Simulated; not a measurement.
# Which method gave which barrier?

Saddle point of CH7AlFN, singlet (CH₄AlF ([CH3][AlH][F]) + NH₃ → CH₅AlFN ([CH3][Al]([NH2])[F]) + H₂; bonds formed: H2–H5; dative contacts that become bonds: Al1–N6; bonds broken: Al1–H2, H5–N6), PBE0-D4/def2-TZVP structure:

Al1  (-0.598, -0.083, -0.145)
H2  (-0.821, 1.520, 0.665)
C3  (0.689, 0.040, -1.588)
F4  (-2.125, -0.696, -0.356)
H5  (-0.419, 0.888, 1.349)
N6  (0.011, -0.413, 1.610)
H7  (0.281, 0.582, -2.445)
H8  (1.601, 0.558, -1.276)
H9  (0.979, -0.955, -1.942)
H10  (-0.580, -0.889, 2.278)
H11  (0.983, -0.551, 1.852)
(Å)

Program: an electronic-structure code. Basis: def2-TZVPP, with def2-QZVPP for the basis limit. Cores are frozen in the correlated methods. B3LYP uses VWN-RPA correlation. Extrapolation: Hartree–Fock as exp(−7.88 √X), correlation as X^−2.97. Four methods, as single points on the PBE0-D4 structures, gave these electronic barriers from the start structure: 1.108, 1.301, 1.427, 1.854 eV.

(1) The methods were, in alphabetical order, B3LYP-D4, CCSD(T), HF, PBE-D4. Which gave which? (Judge from chemistry; the calculation decides.)

T1 diagnostic: at most 0.012.

Answers

(1) By the calculation: PBE-D4 1.108; B3LYP-D4 1.301; CCSD(T) 1.427; HF 1.854 eV. For comparison, CCSD(T) at an estimated basis limit (MP2 extrapolated from triple and quadruple zeta, plus CCSD(T) − MP2 in triple zeta) gives 1.397 eV.

The step is the kind of exchange with an N–H group that builds nitride films in atomic layer and chemical vapour deposition.

Labels in which every atom is bracketed show which atoms are joined, not bond orders.

For scale, one of the runs: CCSD(T)/def2-TZVPP, 233 basis functions, launched by `dft run in.yaml --threads 4 --pin off --events-out ev --progress --plain --max-ram 9574MiB`. Hardware: 4 CPU threads of an Intel Xeon, shared host. Wall time 69 s; peak host memory 4.2 GiB.
